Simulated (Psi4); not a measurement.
Two rigid molecules brought together: H3N ··· C5H5N (SMILES N and c1ccncc1). Monomers: optimised at B3LYP-D3(BJ) (def2-TZVP), held rigid. Orientation: lowest of the rigid-body minima from ten starts at GFN2-xTB. The monomers approach along the line of their centres of mass (distance R); nothing else relaxes.

Level of theory: Psi4 1.11 with SAPT0/jun-cc-pVDZ, frozen core.

Components in kJ/mol:

| R / Å | electrostatics | exchange | induction | dispersion | total |
|---|---|---|---|---|---|
| 3.83 | -116.59 | 245.39 | -53.08 | -34.64 | 41.08 |
| 4.02 | -73.24 | 134.37 | -29.26 | -22.79 | 9.08 |
| 4.26 | -42.06 | 61.94 | -14.09 | -13.88 | -8.08 |
| 4.45 | -28.28 | 33.26 | -8.07 | -9.59 | -12.68 |
| 4.64 | -19.86 | 17.74 | -4.73 | -6.75 | -13.59 |
| 4.87 | -13.68 | 8.25 | -2.57 | -4.50 | -12.49 |
| 5.13 | -9.52 | 3.46 | -1.36 | -2.92 | -10.34 |
| 5.42 | -6.75 | 1.30 | -0.71 | -1.86 | -8.03 |
| 5.96 | -4.01 | 0.21 | -0.26 | -0.88 | -4.94 |
| 6.64 | -2.36 | 0.02 | -0.09 | -0.39 | -2.82 |
| 7.64 | -1.25 | 0.00 | -0.03 | -0.14 | -1.42 |
| 8.98 | -0.63 | 0.00 | -0.01 | -0.05 | -0.69 |
